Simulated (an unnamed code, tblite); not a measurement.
Forces on RuCp(CO)2(CN) (C8H5NO2Ru) at its r2SCAN-D4/def2-SVP geometry. Total charge 0; singlet.

In the def2 sets Ru takes a core potential; there is no spin–orbit coupling. The xTB rows come from tblite.

GFN1-xTB (tblite), largest force 2.96 eV/Å:

```xyz
17
positions Å, forces eV/Å
Ru   -0.413   -0.176    0.459    0.681   -0.074   -0.650
C     1.548    0.804   -0.127   -0.662   -0.472    0.047
C     0.536    1.290   -1.009   -0.070   -0.378    0.222
C     0.006    0.190   -1.744    0.040   -0.189    0.769
C     0.712   -0.996   -1.326   -0.125    0.413    0.279
C     1.659   -0.617   -0.334   -0.392    0.290   -0.031
H     2.142    1.406    0.559    0.013   -0.156   -0.372
H     0.184    2.319   -1.065    0.301   -0.216   -0.206
H    -0.777    0.242   -2.499    0.400    0.000    0.038
H     0.557   -2.003   -1.714    0.208    0.331   -0.068
H     2.356   -1.284    0.174   -0.029    0.235   -0.317
C    -0.113   -0.639    2.240    0.369   -0.349    1.618
O     0.115   -0.929    3.330   -0.298    0.323   -1.383
C    -1.921   -1.270    0.370   -1.378   -0.948   -0.196
O    -2.839   -1.958    0.276    1.178    0.832    0.144
C    -1.563    1.337    1.061   -1.574    2.408    0.707
N    -2.190    2.283    1.348    1.337   -2.051   -0.601
```

GFN2-xTB (tblite), largest force 3.08 eV/Å:

```
Ru 0.224 -0.062 -0.214
C -0.614 -0.437 0.137
C -0.116 -0.287 0.246
C -0.053 -0.228 0.720
C -0.134 0.348 0.328
C -0.425 0.210 0.005
H 0.126 -0.082 -0.379
H 0.306 -0.127 -0.244
H 0.393 0.024 -0.095
H 0.228 0.296 -0.117
H 0.036 0.213 -0.323
C 0.030 -0.080 0.564
O -0.130 0.171 -0.736
C -0.498 -0.257 0.010
O 0.630 0.433 0.050
C -1.692 2.305 0.858
N 1.687 -2.440 -0.809
```

PBE-D4/def2-TZVP (unnamed code), largest force 0.46 eV/Å:

```
Ru 0.086 0.057 -0.102
C 0.112 0.072 0.050
C -0.043 0.120 0.001
C -0.062 -0.001 -0.127
C -0.012 -0.116 -0.071
C 0.102 -0.076 0.055
H -0.067 -0.069 -0.075
H 0.029 -0.107 0.013
H 0.085 -0.007 0.086
H 0.013 0.110 0.050
H -0.083 0.071 -0.052
C -0.139 0.068 -0.351
O 0.099 -0.110 0.433
C 0.298 0.223 0.100
O -0.363 -0.275 -0.046
C -0.048 0.050 0.026
N -0.006 -0.008 0.009
```

Wall times with 17 atoms in the input: PBE-D4/def2-TZVP single point in the unnamed code, 12 s on 4 threads on Intel Xeon at 2.6 GHz. Each time covers all that its run computed. The hosts were shared with other jobs. The unnamed code was a development build.
